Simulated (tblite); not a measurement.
C6H5FNO (doublet state).
Cartesian coordinates in Å at the GFN2-xTB level; atoms count from 1:
```
atom  x, y, z in Å
C1    -2.2861   -0.3836    0.2738
C2    -1.0754    0.0370   -0.5009
O3    -0.9822    0.0127   -1.7046
C4     0.0809    0.4980    0.3240
F5    -0.1778    0.5721    1.6771
C6     1.1184    1.4397   -0.2211
C7     1.4902    0.1933   -0.0983
C8     2.4705   -0.8599   -0.2088
N9     2.4538   -1.9797    0.2873
H10   -3.0716   -0.6979   -0.4069
H11   -2.6315    0.4432    0.8921
H12   -2.0165   -1.2009    0.9410
H13    1.3046    2.4605   -0.4456
H14    3.3221   -0.5349   -0.8313
```

Computed values, GFN2-xTB/tblite, gas phase, harmonic and unscaled. The method is semi-empirical: single wavenumbers can be off by several per cent or more. One conformer, not necessarily the lowest. Open shells enter through the occupations alone, without spin polarisation, and single modes of such species can be off by tens of per cent.

Harmonic wavenumbers (cm⁻¹): 47.6, 57.7, 105.1, 137.0, 139.6, 203.2, 309.0, 351.2, 407.7, 431.9, 515.6, 554.3, 576.2, 673.6, 697.3, 761.7, 786.9, 904.4, 984.3, 993.5, 1022.5, 1037.1, 1114.5, 1165.4, 1215.7, 1363.0, 1437.4, 1439.0, 1752.4, 1772.0, 1824.2, 2745.3, 3018.0, 3029.6, 3065.6, 3243.4.

A = 2479, B = 1203, C = 1134 MHz; mass 126.036 u (most abundant isotopes); point group C1, symmetry number 1; spin multiplicity 2.

**Question.** What is the zero-point energy?

**Answer.** Half the sum of the wavenumbers: 19941 cm⁻¹ = 57.02 kcal/mol.

**Question.** What is S at 273.15 K and 1 bar for an ideal gas of classical rigid rotors and harmonic oscillators?

**Answer.** Translation 40.00, rotation 28.68, vibration 26.04, spin (R ln 2) 1.38: S = 96.1 cal/(mol K).

**Question.** And Cp and H(273.15 K) − H(0)?

**Answer.** Cp = 33.22 cal/(mol K), of which vibrations give 25.27 (their classical limit is 36 R = 71.5); H(273.15 K) − H(0) = 5.83 kcal/mol without the zero-point energy, 3.66 from vibrations.

**Question.** What must be added to the electronic energy to get the Gibbs energy at 273.15 K and 1 bar?

**Answer.** ZPE + [H(273.15 K) − H(0)] − T·S = 57.02 + 5.83 − 26.25 = 36.60 kcal/mol.

**Question.** Which modes carry the vibrational entropy at 273.15 K?

**Answer.** 47.6 cm⁻¹: 4.74; 57.7 cm⁻¹: 4.36; 105.1 cm⁻¹: 3.19; 137.0 cm⁻¹: 2.68; 139.6 cm⁻¹: 2.64; 203.2 cm⁻¹: 1.94 cal/(mol K); the other 30 give 6.49 together.

**Question.** How do the functions run with temperature in this model?

**Answer.** 
| T (K) | S (cal/(mol K)) | Cp (cal/(mol K)) | H − H(0) (kcal/mol) | G − H(0) (kcal/mol) | ln q(vib) |
| --- | --- | --- | --- | --- | --- |
| 50 | 60.1 | 13.7 | 0.51 | -2.49 | 0.59 |
| 100 | 71.2 | 18.6 | 1.33 | -5.79 | 1.90 |
| 298.15 | 99.1 | 35.2 | 6.69 | -22.86 | 6.97 |
| 373.15 | 107.6 | 40.6 | 9.53 | -30.61 | 8.78 |
| 500 | 120.5 | 48.0 | 15.17 | -45.10 | 11.72 |
| 750 | 142.0 | 57.9 | 28.51 | -78.02 | 17.05 |
| 1000 | 159.6 | 64.0 | 43.80 | -115.79 | 21.82 |

q(vib) and H(0) count from the zero-point level.

Hindered rotation and anharmonicity are outside this model. Other conformers, if any are populated, would add a mixing term that is left out. The structure is chiral; the term R ln 2 for an equal mix with its mirror image is left out.

Cost: the GFN2-xTB harmonic vibrations run behind this (14 atoms in its input) took 0.42 s on one thread of Arm Neoverse V1. The host was shared with other jobs.
